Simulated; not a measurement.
The numbers below are computed, except where a source is named.
Species: Fm8+. Configuration: [Rn] 5f6.

Level of theory: scalar-relativistic Kohn-Sham, PBE, spin-unpolarised, spherical densities, point nucleus (a radial shooting solver on a logarithmic mesh with Libxc functionals).

Energy parts (eV):
| part | energy |
|---|---|
| total | -944703.91 |
| kinetic | 1161276.34 |
| electron-nucleus | -2425749.09 |
| Hartree | 334607.98 |
| exchange-correlation | -14839.15 |

Orbitals (lengths in bohr, moments of r in powers of bohr; r(90%) holds 90 % of the orbital's charge):
\begin{tabular}{lrrr}
orbital & occ. & eigenvalue (eV) & r(90%) \\ \hline
1s & 2 & -143129.4 & 0.0224 \\
2s & 2 & -27766.27 & 0.0788 \\
2p & 6 & -22281.06 & 0.0789 \\
3s & 2 & -7294.249 & 0.191 \\
3p & 6 & -5802.495 & 0.204 \\
3d & 10 & -4685.541 & 0.193 \\
4s & 2 & -2045.610 & 0.399 \\
4p & 6 & -1560.661 & 0.439 \\
4d & 10 & -1135.033 & 0.464 \\
4f & 14 & -704.9506 & 0.467 \\
5s & 2 & -573.4897 & 0.793 \\
5p & 6 & -416.9178 & 0.904 \\
5d & 10 & -268.9590 & 1.05 \\
6s & 2 & -177.7169 & 1.61 \\
6p & 6 & -133.4971 & 1.91 \\
5f & 6 & -129.7014 & 1.39 \\
6d & 0 & -91.3377 & 2.39 \\
7s & 0 & -80.1051 & 3.04 \\
\end{tabular}

The highest occupied level is 5f at -129.70 eV. Summed over all electrons, <r^2> = 34.41 bohr^2, which gives a Langevin (diamagnetic) susceptibility term of -27.3 x 10^-6 cm^3/mol.

The run behind this took 0.2 s on one thread (processor not recorded).
